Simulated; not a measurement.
Input:

Input:
```yaml
crystal:
  periodic: [false, false, false]
  atoms:
    - {symbol: C, position_ang: [1.53133470, 0.10596601, 0.17702064]}
    - {symbol: C, position_ang: [0.05738264, 0.12537647, 0.02910411]}
    - {symbol: C, position_ang: [-0.95398009, 0.99266183, 0.04145282]}
    - {symbol: F, position_ang: [-1.14265106, 2.29198700, 0.19388008]}
    - {symbol: O, position_ang: [-1.99408386, 0.12657772, -0.17886902]}
    - {symbol: C, position_ang: [-1.00245172, -0.92949958, -0.21831892]}
    - {symbol: H, position_ang: [1.82706364, 0.46081947, 1.16395436]}
    - {symbol: H, position_ang: [2.00318549, 0.74792148, -0.56582528]}
    - {symbol: H, position_ang: [1.89606141, -0.90930106, 0.04652233]}
    - {symbol: H, position_ang: [-1.17186892, -1.65072925, 0.57890011]}
    - {symbol: H, position_ang: [-0.99214804, -1.41577918, -1.19184167]}
basis:
  gaussian:
    orbitals: def2-TZVP
hamiltonian:
  xc: b3lyp
  dispersion: d3bj
relax: {f_tol: 0.002, max_steps: 150}
```

### Question
Which total energy does the run end on?

### Answer
-330.57932 Eh (B3LYP-D3(BJ)/def2-TZVP). The basis has 216 functions. The run takes around 4 core-minutes (rough).
